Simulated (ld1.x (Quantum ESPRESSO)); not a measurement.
# Pseudopotential generation for copper: TM, PBE, fully relativistic.

ld1.x (Quantum ESPRESSO) 7.5 input, shortened:

```
&input
   title='Cu', zed=29., rel=2, dft='PBE', iswitch=3,
   config='[Ar] 3d10 4s0.5 4p0', rel_dist='average'
 /
 &inputp
   pseudotype=2, tm=.true., lloc=2,
   nlcc=.true., new_core_ps=.true.
 /
3
3S  1  0   2.00   0.00  1.10  1.10  0.0
3P  2  1   6.00   0.00  0.85  0.85  0.0
3D  3  2  10.00   0.00  1.15  1.15  0.0
 &test
   configts(1)='3s2 3p6 3d10 4s0.5 4p0'
 /
```

Open shells are filled in proportion to 2j + 1 (rel_dist='average').

Occupied shells without a wave of their own: 4s. They enter only through the test configuration that unscreens the potential, and ld1.x also counts them in the model core charge.

All-electron outer shells of the reference configuration (PBE, scalar-relativistic, ld1.x):

```
shell  level (eV)  outermost node (bohr)  outermost maximum (bohr)
   2p     -920.96                      –                      0.16
   3s     -118.78                   0.29                      0.61
   3p      -76.24                   0.26                      0.62
   3d       -9.13                      –                      0.60
   4s       -8.10                   0.89                      2.19
   4p       -3.42                   0.97                      3.10
```

Problem. Does the potential have ghost states?

Solution. No extra level below or beside the all-electron valence levels (s, p1/2, p3/2, d3/2, d5/2, f tested).

Problem. Tests: 3s2 3p6 3d10 4s1 4p0; 3s2 3p6 3d10 4s0 4p0; 3s2 3p6 3d9 4s0 4p0; 3s2 3p6 3d9 4s1 4p0; 3s2 3p6 3d10 4s0 4p1; 3s2 3p6 3d9 4s1 4p1; 3s1 3p6 3d10 4s1 4p0. Which has the largest error in its energy relative to the reference configuration, and how large is it?

Solution. 3s2 3p6 3d9 4s0 4p0, with -670 meV (all-electron minus pseudo) on +26.32 eV.

ld1.x takes every shell without a wave as core, so the model core holds the 4s electrons as well and exchange and correlation see them twice. This cancels in the reference configuration, but the file is broken for other ones, and its errors say nothing about a proper core correction.

Run time: the calculation behind this needed 2.1 s (wall time) on one thread (processor not recorded).
